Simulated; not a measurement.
Results of a calculation; reference values are marked as such.
Trend from F+ to At+: ionisation energy by Delta-SCF between NIST ground configurations, and size. Code: a radial shooting solver on a logarithmic mesh with Libxc functionals. Model: scalar-relativistic Kohn-Sham, BLYP, spin-polarised, spherical densities, finite nucleus; open shells are filled with parallel spins first (spin-orbit coupling, left out, can overturn this in heavy ions); Fermi nuclear charge, rms radius of each element as measured or else 0.836 A^(1/3) + 0.57 fm.

species      configuration  configuration of the ion  IE (eV)  NIST (eV)       kind  -e(HOMO) (eV)  outermost  <r> outermost (bohr)  r at 0.001 e/bohr^3 (bohr)
F+            [He] 2s2 2p4              [He] 2s2 2p3   35.095     34.971       exp.    26.011 (2p)         2p                  1.01                        2.75
Cl+           [Ne] 3s2 3p4              [Ne] 3s2 3p3   23.676     23.814       exp.    18.121 (3p)         3p                  1.73                        3.57
Br+      [Ar] 3d10 4s2 4p4         [Ar] 3d10 4s2 4p3   21.354     21.591       exp.    16.403 (4p)         4p                  1.99                        3.83
I+       [Kr] 4d10 5s2 5p4         [Kr] 4d10 5s2 5p3   18.721     19.131       exp.    14.469 (5p)         5p                  2.35                        4.20
At+               [Hg] 6p4                  [Hg] 6p3   17.712      17.88  semi-emp.    13.682 (6p)         6p                  2.50                        4.33

Reference values: NIST Atomic Spectra Database (exp. = measured, semi-emp. = semi-empirical, theory = theoretical value adopted there). Open shells are spherical and high-spin; term and fine-structure splittings are not resolved. Spin-orbit splitting is averaged out at the scalar-relativistic level.

Run times: 10 timed runs behind this took 0.12 to 0.27 s of wall time each (median 0.18 s), on one thread (processor not recorded).
